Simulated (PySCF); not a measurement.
**How methods differ on the ionisation energy of Mt⁹¹⁺**

Mt⁹¹⁺ [Ar] → Mt⁹²⁺ [Ne] 3s2 3p5 [3p1/2^2 3p3/2^3, M_J = 3/2], as a difference of total energies. All numbers are calculated (PySCF 2.14, the two-component X2C-1e Hamiltonian, in an even-tempered Gaussian basis (17 s from 43 bohr⁻², ratio 2.4; 15 p from 55 bohr⁻², ratio 2.4; 4 d from 190 bohr⁻², ratio 2.6; 4 f from 290 bohr⁻², ratio 2.6)). Correlated levels: 1s2 frozen; the 44 highest virtual spinors dropped. "Screened" scales the spin-orbit matrix elements by Boettger's factors to mimic the two-electron term; Breit and QED terms are absent.

```json
{"method": "GHF (spin-free)", "ionisation energy (eV)": "15152.2"}
{"method": "GMP2 (spin-free)", "ionisation energy (eV)": "15153.7"}
{"method": "GHF (screened spin-orbit)", "ionisation energy (eV)": "14546.5"}
{"method": "GMP2 (screened spin-orbit)", "ionisation energy (eV)": "14547.9"}
```

Breit and QED terms and the two-electron picture change are absent.

The spin-free rows lack the spin-orbit shift.

For comparison: 14500 ± 300 eV (theoretical estimate listed by NIST; NIST Atomic Spectra Database, ionization energies).
